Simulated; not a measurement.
Species: Es II. Configuration: [Rn] 5f11 7s1. Calculated with a radial shooting solver on a logarithmic mesh with Libxc functionals: scalar-relativistic Kohn-Sham, PBE, spin-polarised, spherical densities, point nucleus; open shells are filled with parallel spins first (spin-orbit coupling, left out, can overturn this in heavy ions).

Local quantities along the radius. ELF = 1/(1 + alpha^2) is the electron localisation function; alpha = (tau - tau_W)/tau_unif compares the Pauli kinetic energy density with that of the uniform gas (summed over spins); r v_xc is r times the local exchange-correlation potential of spin up (hartree bohr). tau is taken from the large components.

r (bohr)	ELF	alpha	r v_xc
0.001317	0.999	0.02322	-0.2093
0.001814	0.999	0.02994	-0.2460
0.002478	0.998	0.04086	-0.2895
0.003413	0.996	0.06121	-0.3407
0.0047	0.990	0.1024	-0.3946
0.00642	0.964	0.1921	-0.4440
0.008842	0.852	0.4169	-0.4842
0.01218	0.542	0.9192	-0.5109
0.01677	0.336	1.407	-0.5387
0.02291	0.470	1.062	-0.6438
0.03155	0.716	0.6297	-0.8021
0.04344	0.698	0.6577	-0.8905
0.05935	0.402	1.220	-0.8912
0.08174	0.457	1.089	-1.022
0.1126	0.701	0.6526	-1.235
0.1538	0.440	1.128	-1.190
0.2118	0.440	1.127	-1.298
0.2916	0.713	0.6342	-1.526
0.3984	0.398	1.230	-1.309
0.5487	0.469	1.065	-1.336
0.7556	0.607	0.8044	-1.453
1.032	0.441	1.126	-1.346
1.422	0.512	0.9753	-1.260
1.958	0.415	1.188	-1.048
2.674	0.165	2.247	-0.8032
3.683	0.241	1.775	-0.6582
5.072	0.589	0.8360	-0.4839
6.929	0.622	0.7795	-0.3888
9.542	0.147	2.408	-0.1529

On this mesh the ELF has minima near r = 0.017, 0.070, 0.18, 0.47, 1.0, 3.1 bohr, which separate the shells, and maxima near 0.037 (0.75), 0.11 (0.70), 0.29 (0.71), 0.64 (0.63), 1.4 (0.51), 6.0 (0.66).

Self-consistent cycle (total energy in hartree, residual of the potential): 1: -33819.79660, 2e+01; 2: -33831.28017, 9e+00; 3: -33831.48143, 2e+00; 4: -33830.77347, 4e-01; 5: -33830.82077, 3e-01; 6: -33830.83623, 3e-02; 7: -33830.83806, 1e-02; 8: -33830.83808, 8e-04; 9: -33830.83809, 2e-04; 10: -33830.83809, 5e-05; 11: -33830.83809, 1e-05; 12: -33830.83809, 2e-06; 13: -33830.83809, 7e-08; 14: -33830.83809, 3e-08; 15: -33830.83809, 2e-09.

Run time: the run behind this needed 0.47 s of wall time on one thread (processor not recorded).
